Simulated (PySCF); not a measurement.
C₃H₁₂OSi₃.
Z-matrix (Å and degrees, PBE0-D3(BJ)/def2-SVP geometry), rows numbered from 1:
```
C 
C   1  1.5018
O   2  1.2142  1  121.91
Si  2  1.9403  1  121.27  3  -179.42
C   4  1.8696  2  106.32  1  -163.44
Si  5  1.9019  4  113.45  2   -50.25
Si  5  1.8852  4  112.24  2    76.49
H   1  1.1020  2  110.21  3   126.15
H   1  1.1027  2  109.37  3  -116.95
H   1  1.0990  2  110.32  3     4.07
H   4  1.4976  2  107.89  1    76.11
H   4  1.4986  2  109.70  1   -40.97
H   5  1.1055  4  106.77  2  -166.73
H   6  1.4938  5  111.93  4   -23.57
H   6  1.4898  5  112.25  4   101.74
H   6  1.4990  5  106.63  4  -140.79
H   7  1.4965  5  110.36  4    65.23
H   7  1.4939  5  110.07  4   -54.46
H   7  1.4956  5  110.59  4  -174.65
```

Level: PBE0/pcSseg-1 and PBE0/def2-SVPD in PySCF, non-relativistic, on one gas-phase PBE0-D3(BJ)/def2-SVP geometry that isn't relaxed in the solvent. The solvent is an IEF-PCM continuum (van der Waals radii × 1.2). Specific hydrogen bonds and non-electrostatic terms are outside this model.

Gas phase at PBE0/pcSseg-1: HOMO -7.07 eV, LUMO -1.30 eV, dipole 2.68 D.

Problem. What does the continuum do to the energy, the frontier levels and the dipole at PBE0/pcSseg-1 in cyclohexane and acetonitrile?

Solution. 
```
     solvent      ε  E(solvent) − E(gas) (kcal/mol)  polarisation term (kcal/mol)  distortion of the solute (kcal/mol)  HOMO (eV)  LUMO (eV)  dipole (D)
 cyclohexane  2.017                           -1.51                         -1.62                                 0.11      -7.01      -1.22        3.05
acetonitrile  35.69                           -4.01                         -4.91                                 0.90      -6.99      -1.16        3.76
```

Polarisation term: ½ Σ q·V over the induced surface charges. Distortion: the rise of the solute's own energy as its density leaves the gas-phase optimum. From cyclohexane to acetonitrile the lowering changes by a factor 2.66, Onsager's factor (ε − 1)/(2ε + 1) by 2.37 and ε itself by 17.7.

Problem. Which radius a makes the point-dipole formula ΔE = −[(ε − 1)/(2ε + 1)]·μ²/a³ give the value in acetonitrile, with the gas-phase dipole?

Solution. μ = 1.055 au and |ΔE| = 0.00639 Eh give a = 2.31 Å; the farthest nucleus lies 3.76 Å from the centroid of the nuclei, so such a sphere wouldn't even hold the nuclei. The formula assumes a rigid point dipole at the centre of a sphere.

Problem. Which Hirshfeld charges (PBE0/pcSseg-1) respond most in acetonitrile (means over atoms taken as equivalent)?

Solution. 
| atoms | environment | gas (e) | solvent (e) | change |
| --- | --- | --- | --- | --- |
| O3 | carbonyl oxygen | -0.185 | -0.220 | -0.035 |
| Si4 | SiH2 silicon | +0.312 | +0.323 | +0.011 |
| H13 | methine hydrogen | +0.048 | +0.058 | +0.010 |
| C2 | carbonyl carbon | +0.094 | +0.101 | +0.007 |
| H8/H9/H10 | methyl hydrogen | +0.056 | +0.062 | +0.006 |
| H11/H12 | Si–H hydrogen | -0.076 | -0.072 | +0.004 |
| H14 (×6) | Si–H hydrogen | -0.079 | -0.082 | -0.003 |
| C1 | methyl carbon next to a carbonyl | -0.121 | -0.118 | +0.003 |
| C5 | sp3 carbon bound to silicon | -0.279 | -0.277 | +0.002 |
| Si6/Si7 | SiH3 silicon | +0.293 | +0.292 | -0.001 |

Problem. How do the nuclear quadrupole coupling constants eQVzz/h respond in acetonitrile?

Solution. 
| nucleus | Q (barn) | gas (MHz) | solvent (MHz) | η gas | η solvent |
| --- | --- | --- | --- | --- | --- |
| 17O at O3 | -0.0256 | 12.01 | 11.69 | 0.55 | 0.49 |

Gas phase at PBE0/def2-SVPD: HOMO -7.09 eV, LUMO -1.42 eV, dipole 2.66 D.

Problem. What does the continuum do to the energy, the frontier levels and the dipole at PBE0/def2-SVPD in acetonitrile?

Solution. 
```
     solvent      ε  E(solvent) − E(gas) (kcal/mol)  polarisation term (kcal/mol)  distortion of the solute (kcal/mol)  HOMO (eV)  LUMO (eV)  dipole (D)
acetonitrile  35.69                           -4.09                         -5.13                                 1.04      -7.03      -1.30        3.83
```

Problem. How does the static polarisability (PBE0/def2-SVPD, frozen core, with the continuum's full static response) change?

Solution. 
| medium | isotropic (au) | principal values (au) | ⟨r²⟩ of the electrons (bohr²) |
| --- | --- | --- | --- |
| gas | 121.9 | 110.6, 120.2, 135.0 | 1603.4 |
| acetonitrile | 169.0 | 158.3, 167.6, 181.2 | 1602.8 |

The isotropic value in acetonitrile is 1.39 times the gas-phase one; no cavity-field correction is applied. ⟨r²⟩ is taken about the centre of nuclear charge.

On one thread of an Arm Neoverse V2, no GPU, shared host with 96 logical CPUs at a one-minute load of 70, this took 36 s wall and 1.1 GiB of memory at its peak. This is the whole shielding run at PBE0/pcSseg-1 in acetonitrile, SCF included.
